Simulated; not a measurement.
```yaml
crystal:
  periodic: [false, false, false]
  atoms:
    - {symbol: C, position_ang: [-3.998559, 1.285109, 0.672941]}
    - {symbol: N, position_ang: [-0.977537, 0.464521, 0.007497]}
    - {symbol: B, position_ang: [0.507413, -1.821810, 1.382012]}
    - {symbol: Si, position_ang: [4.678322, -2.046470, -0.365413]}
    - {symbol: Al, position_ang: [1.790193, 1.976869, -2.422332]}
    - {symbol: H, position_ang: [-5.020584, -0.055693, 2.409652]}
    - {symbol: H, position_ang: [-5.492112, 1.148164, -1.226209]}
    - {symbol: H, position_ang: [-4.255625, 3.637101, 1.525728]}
    - {symbol: H, position_ang: [-0.748767, -3.343119, 3.265641]}
    - {symbol: H, position_ang: [7.020358, -1.226647, 1.609413]}
    - {symbol: H, position_ang: [5.339824, -4.627864, -2.165944]}
    - {symbol: H, position_ang: [1.190967, 4.805647, -4.509514]}
basis:
  gaussian: {orbitals: def2-TZVPD, point_charges: [{charge: -1.00, position_ang: [7.241, -0.100, -0.037]}]}
hamiltonian: {xc: {name: PBE0}, dispersion: d4, pseudopotentials: {relativity: none}}
```

```sh
$ dft run in.yaml --threads 4 --pin off --events-out ev --progress --plain --max-ram 10444MiB
```

Shortened log:

```
Functional definition: PBE0
1465 factors; their error is unknown
mean field evaluation 1: about -17646.2961 eV, gradient 1.1e2 eV
mean field evaluation 2: about -16300.5849 eV, gradient 3.5e2 eV
mean field evaluation 4: about -17381.6552 eV, gradient 1.9e2 eV
mean field evaluation 8: about -17729.2997 eV, gradient 3.2e1 eV
mean field evaluation 16: about -17736.4065 eV, gradient 5.6e0 eV
mean field evaluation 32: about -17736.7969 eV, gradient 1.2e-4 eV
mean field -17736.94287259 eV, -651.8206280361 hartree, gradient 1.1e-5 eV, S^2 0.000000; 20 other end points of the search recorded, 0 dependent functions left out
reference -17736.94295891 eV, -651.8206312082 hartree; 26, 26 occupied and 234, 234 virtual orbitals, 1465 factors
Total energy: -17737.10477338 eV, -651.8265777802 hartree
```

(1) What is wrong with this run?

Answers

(1) The geometry is stretched to more than twice its size. The run converged. The result belongs to that input, not to the molecule as meant.
